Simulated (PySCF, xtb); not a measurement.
Ge(H)2(vinyl)(OH) (C2H6GeO), SMILES [GeH2]([CH]=C)[OH].

GFN2-xTB in xtb at its own geometry gives an orbital gap of 4.80 eV and a dipole moment of 2.00 D.

Coordinates come from a PBE0-D3(BJ)/def2-SVP optimisation. The values are those of a single conformer.

Problem. What does PBE/def2-TZVP in PySCF give? (An estimate is asked for; the answer gives what the named calculation found.)

Solution. gap 4.94 eV (levels -6.60 and -1.66 eV), dipole 1.77 D.
